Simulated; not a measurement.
Ideal-gas functions of `[OH][Sb]([F])[SiH3]` at 600 K and 1 bar, from a frequency run at PBE0-D4/def2-TZVP.

Molar mass 188.88 g/mol, point group C1 (symmetry number 1), electronic degeneracy 1, moments of inertia 127.528, 240.174, 270.1 u Å². Harmonic wavenumbers (cm⁻¹, unscaled): 95, 112, 136, 200, 294, 339, 455, 463, 594, 631, 844, 886, 927, 934, 2204, 2223, 2234, 3863.

Use S(trans) = R[1.5 ln M + 2.5 ln T − 1.1517]; rotational temperatures θ = 24.2544 K / I; S(rot) = R[ln(√π/σ · √(T³/θAθBθC)) + 1.5]; for each mode x = 1.438777 ν̃/T, S = R[x/(eˣ − 1) − ln(1 − e⁻ˣ)] and H = RT x/(eˣ − 1); 1 cm⁻¹ = 0.0119627 kJ/mol; R = 8.31446 J/(mol·K).

**Question.** By hand: the entropy, in J/(mol·K).

**Answer.** Translation 188.8. Rotation: θ = 0.1902, 0.101, 0.0898 K, giving 123.5. Vibration, mode by mode: 20.63, 19.27, 17.67, 14.50, 11.39, 10.26, 7.99, 7.86, 6.04, 5.62, 3.74, 3.45, 3.20, 3.16, 0.27, 0.26, 0.25, 0.01, in all 135.6. Electronic 0.0. Sum 447.9 J/(mol·K).

**Question.** By hand: H − E and G − E in kJ/mol, counted from the electronic energy.

**Answer.** Zero-point energy ½ × 17434 × 0.0119627 = 104.3; thermal vibration 39.5; translation, rotation and pV give 4 RT = 20.0. H − E = 163.8 kJ/mol, and G − E = 163.8 − 600 × 447.9/1000 = -104.9 kJ/mol.

Vibration gives 30 % of the entropy, 57.6 J/(mol·K) of it from the modes under 150 cm⁻¹: soft modes count most, and the harmonic formula is weakest for them. The sum counts one conformer and one mirror image; others add a mixing term.

Wall-clock times of runs on this molecule (8 atoms): PBE0-D4/def2-TZVP relaxation, 37 s; PBE0-D4/def2-TZVP vibrational analysis, 1.7 min. They ran on 4 threads of Intel Xeon Platinum 8375C. The hosts were shared, and the program was a development build.
